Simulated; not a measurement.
Cost and result for the atomization energy of CH$_{3}$FGeO, SMILES `[F][GeH]1[CH2][O]1` (7 atoms, 7 bonds).

```xyz
7

F    -1.685   -0.280    1.451
Ge   -0.501    0.535    0.491
C     0.778   -0.504   -0.419
O    -0.402   -0.145   -1.176
H    -0.750    2.028    0.603
H     1.709   -0.072   -0.784
H     0.852   -1.562   -0.168
```

Charge 0, multiplicity 1. Correlated methods include outer-core shells of Ge, which these sets cover unevenly. Scalar relativity is left out up to krypton. The structure was optimised at the PBE0-D4/def2-TZVP level. Program: an electronic-structure code. All runs use 2 threads of an Arm Neoverse V1 on a shared host. Times are those of one run each, without the atoms' runs, and a repeat can differ threefold. Electronic energies, without spin–orbit coupling; frozen cores. CCSD(T)/CBS adds CCSD(T) − MP2 in def2-TZVPP to the MP2 limit, and its time is that of the two runs behind it. T1 = 0.014. With those shells the extrapolation isn't a true limit. B3LYP takes the VWN-RPA correlation (the form of Gaussian; ORCA's B3LYP/G).

CCSD(T)/CBS is a level of theory with its own doubt, some kJ/mol a heavy atom from the limit and from the frozen cores, so smaller differences don't rank the functionals.

| level | functions | wall time |
| --- | --- | --- |
| LDA (SPW92)/def2-TZVPP | 183 | 1.2 s |
| PBE-D4/def2-TZVPP (with forces) | 183 | 2.5 s |
| PBE0-D4/def2-TZVPP | 183 | 3.1 s |
| CAM-B3LYP-D4/def2-TZVPP | 183 | 3.3 s |
| B3LYP-D4/def2-TZVPP (with forces) | 183 | 3.9 s |
| r2SCANh-D4/def2-TZVPP | 183 | 4.9 s |
| CCSD(T)/def2-SVP | 89 | 5.5 s |
| ωB97X-V/def2-TZVPP | 183 | 8 s |
| B97M-V/def2-TZVPP | 183 | 9.5 s |
| ωB97M-V/def2-TZVPP (with forces) | 183 | 11 s |
| MP2/def2-QZVPP | 350 | 19 s |
| CCSD(T)/def2-TZVPP | 183 | 94 s |
| CCSD(T)/CBS(def2) | – | 110 s |

What atomization energy does each give, and how far from CCSD(T)/CBS? (An estimate is asked.)

The calculation gave: 
| level | atomization (kJ/mol) | difference from CCSD(T)/CBS | per bond |
| --- | --- | --- | --- |
| LDA (SPW92)/def2-TZVPP | 2882.2 | 433.8 | 62.0 |
| PBE-D4/def2-TZVPP (with forces) | 2507.3 | 58.9 | 8.4 |
| PBE0-D4/def2-TZVPP | 2420.8 | -27.6 | -3.9 |
| CAM-B3LYP-D4/def2-TZVPP | 2431.7 | -16.7 | -2.4 |
| B3LYP-D4/def2-TZVPP (with forces) | 2410.7 | -37.7 | -5.4 |
| r2SCANh-D4/def2-TZVPP | 2419.7 | -28.7 | -4.1 |
| CCSD(T)/def2-SVP | 2260.7 | -187.7 | -26.8 |
| ωB97X-V/def2-TZVPP | 2445.0 | -3.4 | -0.5 |
| B97M-V/def2-TZVPP | 2452.0 | 3.6 | 0.5 |
| ωB97M-V/def2-TZVPP (with forces) | 2426.3 | -22.1 | -3.1 |
| MP2/def2-QZVPP | 2495.7 | 47.3 | 6.8 |
| CCSD(T)/def2-TZVPP | 2379.9 | -68.5 | -9.8 |
| CCSD(T)/CBS(def2) | 2448.4 | 0.0 | 0.0 |

In def2-TZVPP, CCSD(T) changes the Hartree–Fock value by +766.7 kJ/mol (the triples alone add +54.7 kJ/mol) and MP2 changes it by +841.2 kJ/mol; breaking electron pairs costs correlation energy, which Hartree–Fock lacks. Leaving LDA and LC-ωPBE aside and taking each functional with its dispersion term where it has one, the values, not all of them listed here, spread over 213.2 kJ/mol, from BHLYP-D4 to PBE-D4. LDA lies +386.1 kJ/mol from PBE without D4, its usual overbinding. From PBE to PBE0 (25 % exact exchange), in def2-TZVPP and without D4, the atomization energy moves by −84.6 kJ/mol: exact exchange takes away binding that semilocal exchange gives to molecules.

For some Ge, Se and Sn compounds the MP2-based and the directly extrapolated limit differ by 10 to 25 kJ/mol.
